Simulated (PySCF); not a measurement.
Al2(mu-OH)2(H)4 (Al2H6O2), SMILES [OH][AlH2].[OH][AlH2] (of the two monomers; the molecule is their bridged dimer), neutral, multiplicity 1.

The structure is a stationary point at TPSSh-D3(BJ)/def2-SVP. The geometry has at least one imaginary mode, so it is a saddle point at that level. The isomer is the one that the SMILES or the coordinates give; other isomers of the formula were not compared.

Method: C-PCM-PBE0/def2-SVP run with PySCF.

The values are the electrostatic part of the solvation free energy, E(continuum) − E(gas) at the gas-phase geometry, in a cavity of scaled van der Waals radii (PySCF's table); cavitation and dispersion terms are not included. A continuum can't describe solvent molecules that bind to the metal. In vacuum the orbital gap is 7.36 eV. The dipole moment in vacuum is 0.00 D.

Computed values in water (ε = 78.36), benzene (ε = 2.27), N,N-dimethylformamide (ε = 37.22):
```csv
solvent,ε,ΔG(elec) (kcal/mol),dipole (D),gap (eV)
water,78.36,-11.6,0.00,7.90
benzene,2.27,-6.2,0.00,7.66
"N,N-dimethylformamide",37.22,-11.4,0.00,7.89
```
